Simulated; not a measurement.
Spin states of HO (charge +1) ([OH+]). Each multiplicity (1, 3, 5) was relaxed separately, from its own PBE0/def2-TZVP geometry; that of the singlet:

```xyz
2

O      0.5175     0.0098    -0.0151
H     -0.5175    -0.0098     0.0151
```

Charge 1. Energies are electronic, without zero-point terms. Only these multiplicities were tried. The multiplicity alone is fixed; the spatial state is the one that the search reached.

Results with frozen-core CCSD(T)/def2-TZVP (unrestricted):

```
state                          ΔE (kcal/mol)  <S²> of the reference  point group                                                          bonding                              Hessian
-----------------------------  -------------  ---------------------  -----------  ---------------------------------------------------------------  -----------------------------------
broken-symmetry M_S = 0 state           10.7                   1.01          C∞v                                                       same bonds                              minimum
triplet                                  0.0                   2.01          C∞v                                                       same bonds                              minimum
quintet                                113.8                   6.01          C∞v  complex of O + H (closest contact O···H 3.3 Å, total charge +1)  minimum of the loosely bound pieces
```

- broken-symmetry M_S = 0 state: Bond lengths (Å): O1–H2 1.035.
- triplet: Bonds (Å): O1–H2 1.036.
- quintet: Shortest distance (Å): O1···H2 3.25.

broken-symmetry M_S = 0 state: With <S²> = 1.01 for the reference, this M_S = 0 solution mixes singlet and triplet and is not a pure singlet.
quintet: Which piece holds the charge and spin is not read from the run.
quintet: Distances between the pieces and their soft modes are only loosely converged.
